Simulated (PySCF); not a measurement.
# Telling isomers of C5H7FO2 apart by NMR

[PySCF 2.14.0 with density-fitted response routines: GFN2-xTB structure; σ from GIAO-PBE0/pcSseg-1; J couplings at B3LYP/pcJ-1 (spin–dipole term left out of most H,H and C,H couplings); no solvent; no relativistic terms; equivalent nuclei averaged; a single conformation]

Chemical shifts δ = σref − σ; TMS for ¹H (σ = 31.72 ppm) and ¹³C (σ = 186.93 ppm), all at this level. Multiplet labels drop J under 1 Hz and among equivalent protons, and merge close values. Unscaled 3J(H,H) run several per cent high. Splittings of carbon signals by F and P are missing where no couplings were computed. Where no couplings were computed, multiplicities follow the n + 1 count of equivalent neighbours, and m marks all less simple cases (inequivalent or close neighbours, rings, F or P nearby). One-bond C–F couplings are unscaled and too large by tens of Hz. Shifts are as computed. Against solution values, carbons near 30 ppm lie about +3 ppm off and those near 130 ppm about +5 ppm. Of 1211 compounds with measured shifts, 218 miss one by over three times the rms of a fit or turn the order of signals round; such compounds aren't used in these exercises.

(1) Tabulate the signals of `CO/C(C)=C\C(=O)F`, `C=CO/C(=C/F)OC` and their relative energies.

(2) What is the quickest way to tell CO/C(C)=C\C(=O)F from C=CO/C(=C/F)OC?

Results:

(1) 
```json
{"SMILES": "CO/C(C)=C\\C(=O)F", "carbon types": "2×C 1×CH 2×CH3", "δC": "181.6, 161.6, 95.9, 55.9, 20.1", "δH": "5.02 (m, 1H), 4.00 (s, 3H), 2.07 (s, 3H)", "E rel. (kcal/mol)": "0.0"}
{"SMILES": "C=CO/C(=C/F)OC", "carbon types": "1×C 2×CH 1×CH2 1×CH3", "δC": "158.3, 150.0, 129.7, 97.0, 58.9", "δH": "7.19 (dd, 1H), 6.99 (d, 1H), 4.79 (dd, 1H), 4.47 (dd, 1H), 4.22 (d, 3H)", "E rel. (kcal/mol)": "49.1"}
```

Energies are electronic energies at PBE0/pcSseg-1 on these geometries, without zero-point or thermal terms, each for the one conformer computed, which needn't be the lowest.

(2) Both give the same number of carbon signals, but DEPT or the intensities differ. The first has an allylic methyl carbon (CH3) at 20.1 ppm, the second a β carbon of an enol-ether or enamine type C=C (CH2) at 97.0 ppm. Their most deshielded carbons lie at 181.6 and 158.3 ppm. In the proton spectra the most deshielded non-exchanging signals are 5.02 (m, 1H) and 7.19 (dd, J = 14.3, 7.5 Hz, 1H).

Wall time of the runs with 15 atoms in the input: PBE0/pcSseg-1 NMR shielding (2 runs), 20 to 81 s each; B3LYP/pcJ-1 indirect spin-spin coupling, 75 s. They ran on one thread of Arm Neoverse V1 (where recorded). This isn't a like-for-like benchmark. Some hosts were shared with other jobs, which can slow a run.
